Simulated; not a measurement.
All-electron atom: Zr4+ in [Kr]. All-electron calculation, non-relativistic Kohn-Sham, PBE, spin-polarised, spherical densities, point nucleus; relativity is left out, which matters for an element this heavy. Program: a radial shooting solver on a logarithmic mesh with Libxc functionals.

Radial electron density D(r) = 4 pi r^2 rho(r):

| r (bohr) | D(r) (e/bohr) |
|---|---|
| 0.004557 | 8.069 |
| 0.005221 | 10.04 |
| 0.005934 | 12.26 |
| 0.006744 | 14.84 |
| 0.007665 | 17.81 |
| 0.008711 | 21.17 |
| 0.009901 | 24.88 |
| 0.01125 | 28.87 |
| 0.01289 | 33.28 |
| 0.01465 | 37.43 |
| 0.01665 | 41.33 |
| 0.01893 | 44.73 |
| 0.02151 | 47.36 |
| 0.02445 | 48.99 |
| 0.02779 | 49.45 |
| 0.03184 | 48.67 |
| 0.03618 | 46.98 |
| 0.04113 | 44.82 |
| 0.04674 | 42.86 |
| 0.05312 | 41.85 |
| 0.06038 | 42.45 |
| 0.06862 | 44.96 |
| 0.07862 | 49.44 |
| 0.08936 | 54.43 |
| 0.1016 | 58.74 |
| 0.1154 | 60.87 |
| 0.1312 | 59.76 |
| 0.1491 | 55.36 |
| 0.1695 | 48.84 |
| 0.1942 | 41.97 |
| 0.2207 | 37.90 |
| 0.2508 | 37.41 |
| 0.285 | 40.04 |
| 0.324 | 43.66 |
| 0.3682 | 45.52 |
| 0.4185 | 43.64 |
| 0.4794 | 37.27 |
| 0.5449 | 28.81 |
| 0.6193 | 20.40 |
| 0.7039 | 14.06 |
| 0.8 | 10.55 |
| 0.9093 | 9.301 |
| 1.033 | 9.054 |
| 1.184 | 8.556 |
| 1.346 | 7.298 |
| 1.529 | 5.436 |
| 1.738 | 3.486 |
| 1.976 | 1.908 |
| 2.245 | 0.8845 |
| 2.552 | 0.3424 |
| 2.924 | 0.09998 |
| 3.323 | 0.02471 |
| 3.777 | 0.004700 |
| 4.293 | 0.0006678 |

D(r) has 3 maxima, at r = 0.0273, 0.118, 0.371 bohr, and minima at 0.0544, 0.239 bohr, inside which lie 2.06, 11.13 electrons.

Cost: the run behind this needed 0.2 s of wall time on one thread (processor not recorded).
